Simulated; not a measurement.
Task: All-electron atom: At+ in [Hg] 6p4 (the NIST ground configuration). All-electron calculation, scalar-relativistic Kohn-Sham, PBEsol, spin-polarised, spherical densities, finite nucleus; open shells are filled with parallel spins first (spin-orbit coupling, left out, can overturn this in heavy ions); Fermi nuclear charge, rms radius 5.5391 fm; hard spherical wall at 20 bohr. Program: a radial shooting solver on a logarithmic mesh with Libxc functionals. Some entries of the table are withheld. Estimate them.

orbital  occ.  eigenvalue (hartree)  <r^2> (bohr^2)  <1/r> (bohr^-1)
1s up       1             -3521.835       0.0003254            107.2
1s down     1             -3521.833       0.0003254            107.2
2s up       1             -638.8251        0.004913            25.20
2s down     1             -638.8245        0.004913            25.20
2p up       3             -543.6904        0.004237            21.86
2p down     3             -543.6893        0.004237            21.86
3s up       1             -156.1148         0.03153            9.334
3s down     1             -156.1139         0.03153            9.334
3p up       3             -129.1101         0.03295            8.371
3p down     3             -129.1091         0.03295            8.371
3d up       5             -102.7473         0.02732            7.833
3d down     5             -102.7464         0.02732            7.833
4s up       1             -37.00484          0.1490            4.039
4s down     1             -37.00338          0.1490            4.039
4p up       3             -28.15593          0.1714            3.612
4p down     3             -28.15437          0.1714            3.612
4d up       5             -18.28352          0.1905            3.255
4d down     5             -18.28177          0.1904            3.255
4f up       7              -7.48036          0.2072            2.883
4f down     7              -7.47841          0.2071            2.883
5s up       1              -7.17878          0.6959            1.743
5s down     1              -7.17473          0.6958            1.743
5p up       3              -4.62275          0.9014            1.499
5p down     3              -4.61865          0.9002            1.500
5d up       5              -1.78739           1.450              (1)
5d down     5              -1.77813           1.435              (2)
6s up       1                   (3)           4.160              (4)
6s down     1                   (5)           4.112              (6)
6p up       3              -0.55425           6.841           0.5143
6p down     1              -0.50437           6.981           0.5130
7s up       0              -0.20345           27.44           0.2545

Result: 
(1) 5d up <1/r> (bohr^-1): 1.169
(2) 5d down <1/r> (bohr^-1): 1.174
(3) 6s up eigenvalue (hartree): -1.04411
(4) 6s up <1/r> (bohr^-1): 0.6692
(5) 6s down eigenvalue (hartree): -1.00100
(6) 6s down <1/r> (bohr^-1): 0.6759

Run time: the calculation behind this took 0.23 s (wall time) on one thread (processor not recorded).
